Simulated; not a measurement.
Reactions of C₂H₁₀AlBSi (`B[SiH2][CH2][AlH][CH3]`).

Program: an electronic-structure code. Geometries: PBE0-D4/def2-TZVP. ΔE: electronic, gas phase. CCSD(T)/CBS adds triple-zeta CCSD(T) − MP2 to the extrapolated MP2 energy (def2 sets, frozen cores). This one scheme is used for every species. DFT in def2-TZVPP. Elements past krypton have def2 core potentials. For Ge, Sn, Te outer-core shells are correlated without core-valence functions, which leaves a few kJ/mol of doubt a bond. Scalar relativity is left out up to krypton. Each species was taken in one conformer, which may not be the lowest.

```csv
reaction,ωB97M-V (kcal/mol)
`B[SiH2][CH2][AlH][CH3]` + NH₃ → `B[SiH2]N` + `[CH3][AlH][CH3]`,-7.2
`B[SiH2][CH2][AlH][CH3]` + CH₃SH → `[CH3][AlH][S]C` + `B[SiH2]C`,-23.9
`B[SiH2][CH2][AlH][CH3]` + GeH₄ → `B[SiH2][CH2][GeH3]` + `[CH3][AlH2]`,7.0
`B[SiH2][CH2][AlH][CH3]` + `C[SiH2]F` → `B[SiH2][SiH](C)F` + `[CH3][AlH][CH3]`,2.7
`B[SiH2][CH2][AlH][CH3]` + `C=O` → `B[SiH2]C=O` + `[CH3][AlH][CH3]`,6.6
`B[SiH2][CH2][AlH][CH3]` + `[SiH3][TeH]` → `[CH3][AlH][Te][SiH3]` + `B[SiH2]C`,-27.5
`B[SiH2][CH2][AlH][CH3]` + ethanol → `B[SiH2]OCC` + `[CH3][AlH][CH3]`,-17.8
`B[SiH2][CH2][AlH][CH3]` + `[SH][GeH3]` → `[CH3][AlH][S][GeH3]` + `B[SiH2]C`,-27.4
`B[SiH2][CH2][AlH][CH3]` + `N=C=O` → `[CH3][AlH][N]=C=O` + `B[SiH2]C`,-33.4
`B[SiH2][CH2][AlH][CH3]` + `[OH][SnH3]` → `[CH3][AlH][SnH2][OH]` + `B[SiH2]C`,-6.8
```

Question: Give the CCSD(T)/CBS values in the same order. (Estimate.)

Answer: The calculation gave: -6.8, -24.7, 5.6, 2.1, 6.9, -29.3, -17.8, -28.5, -33.8, -8.9 kcal/mol.

Largest T1 diagnostic: 0.018, for `N=C=O`.

Wall times of runs on species here (4 to 15 atoms): PBE0-D4/def2-TZVPP single point (24 runs), 0.35 to 6 s each; wB97M-V/def2-TZVPP single point (24 runs), 1.1 to 21 s each; PBE0-D4/def2-TZVP relaxation (24 runs), 2.4 s to 2.5 min each; PBE0-D4/def2-TZVP vibrational analysis (20 runs), 4 s to 4.1 min each. They ran on 2 to 4 threads of various AMD EPYC, Arm Neoverse and Intel Xeon processors (where recorded). Some hosts were shared with other jobs. The program was a development build.
